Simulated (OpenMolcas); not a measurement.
Pa4+: ligand-field states by method

Pa4+ with 8 ligands (chloride) in square antiprismatic coordination (D4d) at 2.77 Å, a polar angle of 59.6° against the regular 57.3°. A charge of +0.5 e stands 2.6 Å behind each ligand. Ligand basis ANO-RCC-VDZP.
```
Pa    0.0000    0.0000    0.0000
Cl    2.2071    0.9142    1.4020
Cl   -0.9142    2.2071    1.4020
Cl   -2.2071   -0.9142    1.4020
Cl    0.9142   -2.2071    1.4020
Cl    2.2071   -0.9142   -1.4020
Cl    0.9142    2.2071   -1.4020
Cl   -2.2071    0.9142   -1.4020
Cl   -0.9142   -2.2071   -1.4020
```

```
Program             : OpenMolcas 26.06
Basis               : ANO-RCC-VDZP [8s7p5d3f1g]
Scalar Hamiltonian  : DKH2, point nucleus
Active space        : 1 electron in 7 orbitals (5f)
State averaging     : 2S+1 = 2 odd, 7 roots
Spin-orbit coupling : state interaction with AMFI integrals over the reference wave functions
```

I. CASSCF
II. SS-CASPT2, IPEA 0.25 Eh, imaginary shift 0.1 Eh (closed shells correlated: 6s 6p and the ligand valence shells)

Spin-free states in cm-1, each column counted from its own energy of the first state listed:

```csv
State,Degeneracy,I,II
2S+1 = 2,2,0,0
2S+1 = 2,1,419,800
2S+1 = 2,2,912,1280
2S+1 = 2,2,1509,1890
```

From I to II, I's first state of the same spin (2S+1 = 2) moves from 419 to 800 cm-1, by about +380 cm-1.

With spin-orbit coupling the lowest J multiplet is 834 (I), 1053 (II) cm-1 wide, a factor of 1.26 from I to II.

χT at 300 K: I 0.57, II 0.55 cm3 K/mol.

Over all roots computed the reference weight is 0.61 in II; a low but even weight reflects the number of correlated electrons. Splittings of an f shell from a small cluster at a set distance can be off by tens of per cent, mostly too small (holds for II). No measured value stands beside these numbers; the geometry is a model, was not optimised and need not be the one that this ion takes.

Of two timed runs behind this (inputs of 9 atoms), the shorter needed 4.1 min of wall time and the longer 6.5 min, on one thread of Arm Neoverse V1. Launch command: `OMP_NUM_THREADS=1 MOLCAS_MEM=2457 MOLCAS_PROJECT=a pymolcas a.inp > a.log`. The hosts were shared with other jobs, which can slow a run.
